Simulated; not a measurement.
Input (B3LYP/def2-TZVPD):

Input:
```yaml
crystal:
  periodic: [false, false, false]
  atoms:
    - {symbol: F, position_ang: [-1.02012856, -0.25279695, 0.03047619]}
    - {symbol: C, position_ang: [-0.03126398, 0.59606588, 0.00107136]}
    - {symbol: F, position_ang: [1.04097121, -0.14458031, -0.03119043]}
basis:
  gaussian:
    orbitals: def2-TZVPD
hamiltonian:
  xc: {name: B3LYP}
total_charge: 1
magnetization: {spin_polarized: true, initial_magnetization: 1}
```

End of the output:

```
integrals: 0.02 GiB planned
568 factors; their error is unknown
mean field: 0.36 GiB planned
mean field evaluation 1: about -6449.1135 eV, gradient 6.1e1 eV
mean field evaluation 2: about -6391.0877 eV, gradient 1.4e2 eV
mean field evaluation 4: about -6458.8658 eV, gradient 3.6e0 eV
mean field evaluation 8: about -6458.9120 eV, gradient 2.8e-2 eV
mean field evaluation 16: about -6458.9245 eV, gradient 3.3e-5 eV
mean field -6458.92449983 eV, -237.3610973524 hartree, gradient 3.3e-5 eV, S^2 0.753831; 0 other end points of the search recorded, 0 dependent functions left out
reference -6458.92466714 eV, -237.3611035009 hartree; 12, 11 occupied and 105, 106 virtual orbitals, 568 factors
Total energy: -6458.92466714 eV, -237.3611035009 hartree
```
